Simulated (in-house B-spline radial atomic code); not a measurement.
RPA and G0W0 for Og, [Rn] 5f14 6d10 7s2 7p6, as one setting changes: the share of exact exchange in the PBE hybrid start. A dash marks a level of low quasi-particle weight. Computed with a B-spline radial code for spherical atoms: all electrons, scalar-relativistic (spin-free one-electron X2C), finite nucleus, each spin shell either full or empty, empty states to l = 9 with an (l + 1/2)⁻⁴ tail; G0W0 by contour deformation at full frequency.

Without the two-electron picture change, the correlation of inner shells comes somewhat too large for so heavy an element.

Spin-orbit coupling, left out, splits p levels strongly here.

| share of exact exchange in the PBE hybrid start | mean-field level (eV) | G0W0 level (eV) | RPA correlation (Eh) |
| --- | --- | --- | --- |
| 0 | -7.202 | 7p -10.986 | -11.689 |
| 0.1 | -7.635 | 7p -11.062 | -11.618 |
| 0.2 | ? | ? | ? |
| 0.3 | ? | ? | ? |
| 0.4 | -8.955 | 7p -11.173 | -11.417 |
| 0.5 | -9.403 | 7p -11.187 | -11.353 |
| 0.6 | -9.853 | 7p -11.194 | -11.29 |
| 0.7 | -10.308 | 7p -11.195 | -11.229 |
| 0.8 | -10.765 | 7p -11.191 | -11.17 |
| 0.9 | -11.226 | 7p -11.184 | -11.111 |
| 1 | -11.689 | 7p -11.175 | -11.054 |

Problem. What belongs in the row for 0.2?

Solution. mean-field level (eV): -8.071; G0W0 level (eV): 7p -11.114; RPA correlation (Eh): -11.549.

Problem. What belongs in the row for 0.3?

Solution. mean-field level (eV): -8.511; G0W0 level (eV): 7p -11.150; RPA correlation (Eh): -11.482.

Problem. At what share of exact exchange does G0W0 leave the highest level unchanged?

Solution. Near 0.89, where the shift changes sign (-0.426 eV at 0.8, +0.041 eV at 0.9).

Run times: 9 timed runs behind this took 16 to 18 s of wall time each (median 17 s), on one thread (processor not recorded).
